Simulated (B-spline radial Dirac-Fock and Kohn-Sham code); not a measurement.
# X-ray scattering factor of Cd²⁹⁺

System: Cd²⁹⁺ in the configuration [Ar] 3d1.

Level of theory: relativistic Hartree-Fock (Dirac-Fock) wave functions, averaged over the configuration; a radial B-spline solver. f₀ is the Fourier transform of the spherical electron density, S the Waller-Hartree incoherent function, and s = sin θ/λ.

| s (Å⁻¹) | f₀ | S |
| --- | --- | --- |
| 0 | 19.000 | 0.000 |
| 0.06 | 18.969 | 0.033 |
| 0.08 | 18.944 | 0.059 |
| 0.1 | 18.913 | 0.092 |
| 0.12 | 18.875 | 0.132 |
| 0.15 | 18.805 | 0.205 |
| 0.18 | 18.720 | 0.294 |
| 0.23 | 18.546 | 0.475 |
| 0.29 | 18.286 | 0.743 |
| 0.36 | 17.917 | 1.118 |
| 0.45 | 17.351 | 1.682 |
| 0.56 | 16.542 | 2.465 |
| 0.69 | 15.467 | 3.468 |
| 0.86 | 13.962 | 4.807 |
| 1.07 | 12.117 | 6.373 |
| 1.34 | 10.023 | 8.117 |
| 1.67 | 8.102 | 9.812 |
| 2.08 | 6.613 | 11.386 |
| 2.59 | 5.548 | 12.814 |
| 3.22 | 4.580 | 14.145 |
| 4.02 | 3.445 | 15.408 |
| 5.01 | 2.361 | 16.441 |
| 6.24 | 1.618 | 17.200 |

f₀ starts at the number of electrons, 19, and has fallen to half at s ≈ 1.43 Å⁻¹. The sum of ⟨r²⟩ over the electrons is 1.187 bohr².

Values without a named source are computed, but for edge energies of neutral atoms, which are taken from tables.
